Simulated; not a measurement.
Reactions of `CO[SiH](F)O[SiH2]F`.

Program: an electronic-structure code. Geometries: PBE0-D4/def2-TZVP. ΔE: electronic, gas phase. CCSD(T)/CBS adds triple-zeta CCSD(T) − MP2 to the extrapolated MP2 energy (def2 sets, frozen cores). This one scheme is used for every species. For Ge, Se outer-core shells are correlated without core-valence functions, which leaves a few kJ/mol of doubt a bond. Scalar relativity is left out up to krypton. Each species was taken in one conformer, which may not be the lowest.

(1) Order these by ΔE at CCSD(T)/CBS, lowest first. (Estimate.)
A. `CO[SiH](F)O[SiH2]F` + `O[SiH](O)O` → `O[SiH](O)O[SiH2]F` + `CO[SiH](O)F`
B. `CO[SiH](F)O[SiH2]F` + `C=C[SiH](F)[GeH3]` → `C=C[SiH](F)[SiH2]F` + `CO[SiH](F)[O][GeH3]`
C. `CO[SiH](F)O[SiH2]F` + `CNC[SeH]` → `CN[SiH](F)OC` + `F[SiH2]OC[SeH]`
D. `CO[SiH](F)O[SiH2]F` + `C[CH2][GeH3]` → `F[SiH2][CH2][GeH3]` + `CO[SiH](F)OC`
E. `CO[SiH](F)O[SiH2]F` + CH₃NH₂ → `CN[SiH](F)OC` + `O[SiH2]F`
F. `CO[SiH](F)O[SiH2]F` + `CC(=O)[SeH]` → `CO[SiH](F)[SeH]` + `CC(=O)O[SiH2]F`
G. `CO[SiH](F)O[SiH2]F` + H₂S → CH₃SH + `O[SiH](F)O[SiH2]F`

Largest T1 diagnostic: 0.014, for `CC(=O)O[SiH2]F`.

Answers

(1) G (-10.3 kcal/mol), A (0.0 kcal/mol), F (+12.5 kcal/mol), E (+14.5 kcal/mol), C (+20.5 kcal/mol), B (+28.7 kcal/mol), D (+39.5 kcal/mol).

Wall-clock times of runs on species here: PBE0-D4/def2-TZVP vibrational analysis (16 runs), 2.9 s to 4.9 min each. They ran on 2 to 4 threads of various AMD EPYC, Arm Neoverse and Intel Xeon processors (where recorded), plus one NVIDIA H100 GPU for 2 of the runs. Some shared hosts and GPUs; development build.
